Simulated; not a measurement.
Isomers of C$_{2}$H$_{6}$GeS, relaxed with PBE0-D4/def2-TZVP; electronic energies, one conformer each and not always the lowest. Functionals use def2-TZVPP; CBS adds triple-zeta CCSD(T) − MP2 to the MP2 limit of def2-TZVPP and def2-QZVPP.

Outer-core shells of Ge are correlated without core-valence functions. Scalar relativity is left out up to krypton. Spin–orbit coupling is left out.

Task: Order them by energy at frozen-core CCSD(T)/CBS, lowest first. (An estimate is asked.)
A. `C=[C](S)[GeH3]`
B. `S[CH]1[CH2][GeH2]1`
C. `S=C[CH2][GeH3]`
D. `C[CH]1[S][GeH2]1`
E. `C[C](=S)[GeH3]`

Result: D (0.0 kJ/mol), C (55.0 kJ/mol), E (62.5 kJ/mol), A (67.4 kJ/mol), B (113.4 kJ/mol).

Task: How do ωB97M-V, PBE0-D4, PBE-D4, HF/CBS(def2) place them (kJ/mol, against `C[CH]1[S][GeH2]1`)? (Estimate.)

Result: the program gave:
```json
{"isomer": "`C[C](=S)[GeH3]`", "ωB97M-V": "60.9", "PBE0-D4": "71.6", "PBE-D4": "64.2", "HF/CBS(def2)": "41.6"}
{"isomer": "`S=C[CH2][GeH3]`", "ωB97M-V": "52.1", "PBE0-D4": "61.4", "PBE-D4": "55.3", "HF/CBS(def2)": "30.6"}
{"isomer": "`C=[C](S)[GeH3]`", "ωB97M-V": "64.1", "PBE0-D4": "75.1", "PBE-D4": "70.0", "HF/CBS(def2)": "41.2"}
{"isomer": "`S[CH]1[CH2][GeH2]1`", "ωB97M-V": "112.5", "PBE0-D4": "115.8", "PBE-D4": "113.9", "HF/CBS(def2)": "121.3"}
```

Wall times of runs on species here (10 atoms): PBE-D4/def2-TZVPP single point (5 runs), 2.4 to 4 s each; B97M-V/def2-TZVPP single point, 5.5 s; PBE0-D4/def2-TZVP relaxation (5 runs), 25 to 56 s each; CCSD(T)/def2-TZVPP single point (5 runs), 2.1 to 3.7 min each. They ran on 4 threads of various Arm Neoverse processors (where recorded). Some hosts were shared with other jobs. The program was a development build.
